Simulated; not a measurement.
`N=[CH][AlH][F]` + `O=[CH][GeH3]` → `[F][AlH][GeH3]` + `N=CC=O`  (formal exchange of groups at the Al–C bond)

Calculated with an electronic-structure code (gas phase, PBE0-D4/def2-TZVP geometries, no zero-point term in ΔE). CBS: MP2 limit from def2 TZ/QZ plus the TZ coupled-cluster correction, frozen cores. Functionals use def2-TZVPP. For Ge outer-core shells are correlated without core-valence functions, which leaves a few kJ/mol of doubt a bond. Scalar relativity is left out up to krypton. One conformer a species, not always the lowest.

```json
{"level": "B97M-V", "ΔE (kJ/mol)": "-65.7", "difference from CCSD(T)/CBS": "-3.4"}
{"level": "ωB97X-V", "ΔE (kJ/mol)": "-63.1", "difference from CCSD(T)/CBS": "-0.8"}
{"level": "PBE-QIDH", "ΔE (kJ/mol)": "-69.1", "difference from CCSD(T)/CBS": "-6.8"}
{"level": "r2SCANh", "ΔE (kJ/mol)": "-67.4", "difference from CCSD(T)/CBS": "-5.1"}
{"level": "r2SCAN0", "ΔE (kJ/mol)": "-69.4", "difference from CCSD(T)/CBS": "-7.1"}
{"level": "LC-ωPBE", "ΔE (kJ/mol)": "-66.9", "difference from CCSD(T)/CBS": "-4.6"}
{"level": "MP2/def2-SVP", "ΔE (kJ/mol)": "-76.5", "difference from CCSD(T)/CBS": "-14.2"}
{"level": "CCSD/def2-SVP", "ΔE (kJ/mol)": "-76.6", "difference from CCSD(T)/CBS": "-14.3"}
{"level": "CCSD(T)/def2-SVP", "ΔE (kJ/mol)": "-77.2", "difference from CCSD(T)/CBS": "-14.9"}
{"level": "CCSD/CBS(def2)", "ΔE (kJ/mol)": "-62.3", "difference from CCSD(T)/CBS": "0.0"}
{"level": "CCSD(T)/CBS", "ΔE (kJ/mol)": "-62.3", "difference from CCSD(T)/CBS": "0"}
```

Largest T1 diagnostic among the species: 0.015.

From r2SCAN to r2SCAN0 (25 % exact exchange), in def2-TZVPP and without D4, ΔE moves by −3.3 kJ/mol. Leaving LDA and LC-ωPBE aside and taking each functional with its dispersion term where it has one, the values, not all of them listed here, spread over 15.3 kJ/mol, from PBE0-D4 to BLYP-D4. LDA lies −9.5 kJ/mol from PBE without D4. At CCSD(T), def2-SVP lies −14.9 kJ/mol from the extrapolated value and def2-TZVPP +0.0 kJ/mol.

CCSD(T)/CBS has its own doubt, a few kJ/mol and more with outer-core shells, so smaller differences from it don't rank the levels.

Wall times of runs on species here (7 atoms): BLYP-D4/def2-TZVPP single point (4 runs), 1.2 to 3.4 s each; LC-wPBE/def2-TZVPP single point (3 runs), 1.6 to 4.1 s each; CCSD(T)/def2-SVP single point (4 runs), 1.4 to 6.5 s each; wB97X-V/def2-TZVPP single point (4 runs), 4.3 to 13 s each; PBE0-D4/def2-TZVP relaxation (4 runs), 11 to 70 s each; PBE0-D4/def2-TZVP vibrational analysis (4 runs), 49 s to 2.8 min each. They ran on 2 threads of various AMD EPYC, Arm Neoverse and Intel Xeon processors. The hosts were shared, and the program was a development build.
